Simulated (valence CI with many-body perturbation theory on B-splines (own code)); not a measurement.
## Db66+: what the settings do

Calculated by relativistic CI+MBPT: three valence electrons over a frozen Dirac-Fock core [Kr], radial functions for each j: 6 s, 6 p, 5 d, 5 f, 1 g, with the one-electron correlation potential Σ1, the two-electron term Σ2, the three-electron term Σ3, Breit, model QED; selected CI, second order for the rest (own B-spline code, finite nucleus).

No measured spectrum was set against this ion. As an estimate, large intervals hold to a few tenths of a per cent, small ones and those within an open d or f shell to about a per cent. The list stops below the first excitations out of the core. Only levels of the ground parity were solved; by the run's estimate the other parity begins above the list, which can be wrong where configurations are misplaced.

The reference run has the lowest level (4d3/2^3) J=3/2 and an ionisation energy of 4710.94 eV. Its largest variational space holds 2281 state functions.

Levels are named by their leading jj configuration (3d3/2^4 stands for four electrons in 3d with j = 3/2), which in mixed levels can hold well under half, so a name can repeat and another be missing. Letters in brackets count levels of one name in rising energy.

Changed runs:
A. highest l with Σ1, explicit Σ2 and valence Breit (higher l get mean screening factors) 3 → 1
B. size limit of the variational space 10000 → 1500; second order for the rest on → off
C. averaging of valence orbitals over low configurations on → off
D. closed core [Kr] → [Kr] 4d1 (bad on purpose)

Excitation energies of the reference run in cm⁻¹, and shifts in cm⁻¹:

| Level | Reference | A | B | C |
| --- | --- | --- | --- | --- |
| (4d3/2^2 4d5/2) J=5/2 [a] | 888534 | -1728 | +6.0 | +46 |
| (4d3/2^2 4d5/2) J=3/2 | 915902 | -3765 | +2.6 | +20 |
| (4d3/2^2 4d5/2) J=9/2 | 941735 | +3280 | -1.5 | +11 |
| (4d3/2^2 4d5/2) J=7/2 | 945376 | +865 | +7.8 | +9.1 |
| (4d3/2^2 4d5/2) J=1/2 | 945511 | -3964 | -1.9 | -3.8 |
| (4d3/2^2 4d5/2) J=5/2 [b] | 1072200 | -7506 | +16 | -69 |
| (4d3/2 4d5/2^2) J=7/2 | 1821470 | -3583 | +2.2 | +53 |
| Ionisation energy (eV) | 4710.94 | +0.71 | -0.00028 | +0.013 |

Run D: It gave no result: the perturbation theory needs a core of closed shells. The program said: "the core must hold closed shells only".

Cost: 4 of the runs behind this took 29 to 54 s of wall time each, on one thread of Arm Neoverse N1. The hosts were shared with other jobs, which can slow a run.
